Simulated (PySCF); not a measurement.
Members of one series of related molecules.

All values: PBE0/pcSseg-1 (PySCF) at GFN2-xTB geometries, gas phase, one conformer each.

(1) Rank by dipole moment, lowest first.
A. `[CH2:1]=[CH:2][CH2:3][P:4]([CH3:5])[SiH3:6]` with C1–C2–C3–P4 -111°, C2–C3–P4–C5 172°
B. `[CH2:1]=[CH:2][CH2:3][P:4]([CH3:5])[P:6]([CH3:7])[CH3:8]` with C1–C2–C3–P4 -111°, C2–C3–P4–C5 73°, C3–P4–P6–C7 83°
C. `[CH2:1]=[CH:2][CH2:3][P:4]([CH2:5][CH3:6])[C:7](=[O:8])[O:9][CH3:10]` with C1–C2–C3–P4 107°, C2–C3–P4–C5 55°, C3–P4–C5–C6 176°, C3–P4–C7–O8 119°, P4–C7–O9–C10 -179°
D. `[CH2:1]=[CH:2][CH2:3][P:4]([CH3:5])[C:6]([F:7])([F:8])[F:9]` with C1–C2–C3–P4 112°, C2–C3–P4–C5 -77°

(2) Rank by LUMO energy, lowest first.
A. `C=CCP(C)CN(C)C`
B. `C=CCP(C)C(F)(F)F`
C. `C=CCP(C)[SiH3]`

(3) Rank by the lowest Hirshfeld charge on any atom, lowest value first.
A. `C=CCP(C)CN(C)C`
B. `C=CCP(CC)CSC`
C. `C=CCP(CC)C(=O)OC`

## Answers

(1) B (0.37 D), A (1.21 D), C (1.55 D), D (2.42 D).

(2) B (-0.20 eV), C (0.06 eV), A (0.28 eV).

(3) C (-0.241 e), A (-0.169 e), B (-0.126 e).

All values together:

| SMILES | change | formula | μ (D) | HOMO (eV) | LUMO (eV) | lowest IAO charge (e) | highest IAO charge (e) | lowest Hirshfeld charge (e) | highest Hirshfeld charge (e) |
| --- | --- | --- | --- | --- | --- | --- | --- | --- | --- |
| C=CCP(C)CC | parent | C6H13P | 1.18 | -6.54 | 0.27 | -0.610 (C) | +0.482 (P) | -0.170 (C) | +0.150 (P) |
| C=CCP(C)P(C)C | C2H5 replaced by PMe2 | C6H14P2 | 0.37 | -6.09 | -0.03 | -0.608 (C) | +0.311 (P) | -0.172 (C) | +0.103 (P) |
| C=CCP(CC)CSC | CH3 replaced by CH2SCH3 | C7H15PS | 1.19 | -6.19 | 0.12 | -0.526 (C) | +0.472 (P) | -0.126 (C) | +0.161 (P) |
| C=CCP(C)CN(C)C | C2H5 replaced by CH2NMe2 | C7H16NP | 1.09 | -6.12 | 0.28 | -0.607 (C) | +0.480 (P) | -0.169 (C) | +0.155 (P) |
| C=CCP(C)C(F)(F)F | C2H5 replaced by CF3 | C5H8F3P | 2.42 | -7.47 | -0.20 | -0.617 (C) | +0.623 (C) | -0.170 (C) | +0.209 (C) |
| C=CCP(C)[SiH3] | C2H5 replaced by SiH3 | C4H11PSi | 1.21 | -6.64 | 0.06 | -0.602 (C) | +0.390 (Si) | -0.163 (C) | +0.239 (Si) |
| C=CCP(CC)C(=O)OC | CH3 replaced by COOCH3 | C7H13O2P | 1.55 | -6.75 | -0.19 | -0.456 (O) | +0.456 (P) | -0.241 (O) | +0.155 (C) |
| C#CCP(C)CC=C | C2H5 replaced by propargyl | C7H11P | 1.31 | -6.79 | 0.10 | -0.614 (C) | +0.516 (P) | -0.169 (C) | +0.166 (P) |

Conformers: `[CH2:1]=[CH:2][CH2:3][P:4]([CH3:5])[CH2:6][CH3:7]` with C1–C2–C3–P4 112°, C2–C3–P4–C5 -72°, C3–P4–C6–C7 -80°; `[CH2:1]=[CH:2][CH2:3][P:4]([CH3:5])[P:6]([CH3:7])[CH3:8]` with C1–C2–C3–P4 -111°, C2–C3–P4–C5 73°, C3–P4–P6–C7 83°; `[CH2:1]=[CH:2][CH2:3][P:4]([CH2:5][CH3:6])[CH2:7][S:8][CH3:9]` with C1–C2–C3–P4 -113°, C2–C3–P4–C5 171°, C3–P4–C5–C6 84°, C3–P4–C7–S8 176°, P4–C7–S8–C9 67°; `[CH2:1]=[CH:2][CH2:3][P:4]([CH3:5])[CH2:6][N:7]([CH3:8])[CH3:9]` with C1–C2–C3–P4 -114°, C2–C3–P4–C5 167°, C3–P4–C6–N7 163°, P4–C6–N7–C8 68°; `[CH2:1]=[CH:2][CH2:3][P:4]([CH3:5])[C:6]([F:7])([F:8])[F:9]` with C1–C2–C3–P4 112°, C2–C3–P4–C5 -77°; `[CH2:1]=[CH:2][CH2:3][P:4]([CH3:5])[SiH3:6]` with C1–C2–C3–P4 -111°, C2–C3–P4–C5 172°; `[CH2:1]=[CH:2][CH2:3][P:4]([CH2:5][CH3:6])[C:7](=[O:8])[O:9][CH3:10]` with C1–C2–C3–P4 107°, C2–C3–P4–C5 55°, C3–P4–C5–C6 176°, C3–P4–C7–O8 119°, P4–C7–O9–C10 -179°; `[CH:1]#[C:2][CH2:3][P:4]([CH3:5])[CH2:6][CH:7]=[CH2:8]` with C2–C3–P4–C5 -169°, C3–P4–C6–C7 -174°, P4–C6–C7–C8 110°.

Task: Give the shifts from the parent, `C=CCP(C)CC`.

Result: 
```csv
SMILES,change in μ (D),change in HOMO (eV),change in LUMO (eV)
C=CCP(C)P(C)C,-0.81,+0.45,-0.30
C=CCP(CC)CSC,+0.01,+0.35,-0.15
C=CCP(C)CN(C)C,-0.09,+0.42,+0.01
C=CCP(C)C(F)(F)F,+1.24,-0.93,-0.47
C=CCP(C)[SiH3],+0.03,-0.10,-0.21
C=CCP(CC)C(=O)OC,+0.37,-0.21,-0.46
C#CCP(C)CC=C,+0.13,-0.25,-0.17
```

Time and hardware: 8 timed runs behind this (PBE0/pcSseg-1 NMR shielding; inputs of 17 to 25 atoms) took 18 to 96 s of wall time each (median 56 s), on one thread of various Arm Neoverse and Intel Xeon processors (where recorded). Some hosts were shared, so the times are rough.
